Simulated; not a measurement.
Reactions of AlClH$_{3}$In, SMILES `[AlH2][InH][Cl]`.

Computed with an electronic-structure code on PBE0-D4/def2-TZVP structures; ΔE is electronic, products minus reactants. CBS: MP2 limit from def2 TZ/QZ plus the TZ coupled-cluster correction, frozen cores. This one scheme is used for every species, atoms too. DFT in def2-TZVPP. Open shells (•) are unrestricted, without spin–orbit coupling. Spin–orbit coupling would lower the free atoms: a little for Al, Cl; strongly for In. def2 core potentials past Kr. Bonds to Br, Ge, In, Se are less sure, by a few kJ/mol each and by 10 to 20 or more in all where they break to atoms, as the def2 sets lack core-valence functions. Scalar relativity is left out up to krypton. One conformer a species, not always the lowest. Close contacts that the SMILES don't draw, and that count in the energies: Cl···B 2.39 Å in `CBC(F)Cl`.

```csv
reaction,CCSD(T)/CBS(def2) (kcal/mol)
`[AlH2][InH][Cl]` + `[CH3][GeH2][CH2]N` → `[CH3][GeH2][CH2][AlH2]` + `[NH2][InH][Cl]`,?
`[AlH2][InH][Cl]` + HBr → `[AlH2][Br]` + `[Cl][InH2]`,?
`[AlH2][InH][Cl]` + `N=C[SiH3]` → `[AlH2]/[N]=C\[SiH3]` + `[Cl][InH2]`,-6.7
`[AlH2][InH][Cl]` → Al• + Cl• + 3 H• + In•,315.8
`[AlH2][InH][Cl]` + `CBC(F)Cl` → `[Cl][InH][Cl]` + `CB[CH](F)[AlH2]`,-28.3
`[AlH2][InH][Cl]` + `N=C=O` → `O=C=[N][InH][Cl]` + `[AlH3]`,-3.3
`[AlH2][InH][Cl]` + H₂Se → `[Cl][InH][SeH]` + `[AlH3]`,-14.4
`[AlH2][InH][Cl]` + HCl → `[Cl][InH][Cl]` + `[AlH3]`,-14.6
`[AlH2][InH][Cl]` + `CNC(C)C` → `CC(C)[NH][InH][Cl]` + `[CH3][AlH2]`,?
`[AlH2][InH][Cl]` + orthosilicic acid → `O[Si](O)(O)[O][AlH2]` + `[Cl][InH2]`,-26.1
```

(1) Fill in the missing values. (Estimate.)

Largest T1 diagnostic: 0.018, for Al•.

Results:

(1) Computed: `[AlH2][InH][Cl]` + `[CH3][GeH2][CH2]N` → `[CH3][GeH2][CH2][AlH2]` + `[NH2][InH][Cl]`: -16.9 kcal/mol; `[AlH2][InH][Cl]` + HBr → `[AlH2][Br]` + `[Cl][InH2]`: -27.7 kcal/mol; `[AlH2][InH][Cl]` + `CNC(C)C` → `CC(C)[NH][InH][Cl]` + `[CH3][AlH2]`: -11.3 kcal/mol.

Wall times of runs on species here (2 to 16 atoms): PBE0-D4/def2-TZVPP single point (23 runs), 0.2 to 12 s each on 2 to 4 threads, plus one NVIDIA H100 GPU for one of the runs; PBE0-D4/def2-TZVP vibrational analysis (18 runs), 1.5 s to 6 min each on 2 to 4 threads. They ran on various AMD EPYC, Arm Neoverse and Intel Xeon processors (where recorded). Some hosts and some GPUs were shared with other jobs. The program was a development build.
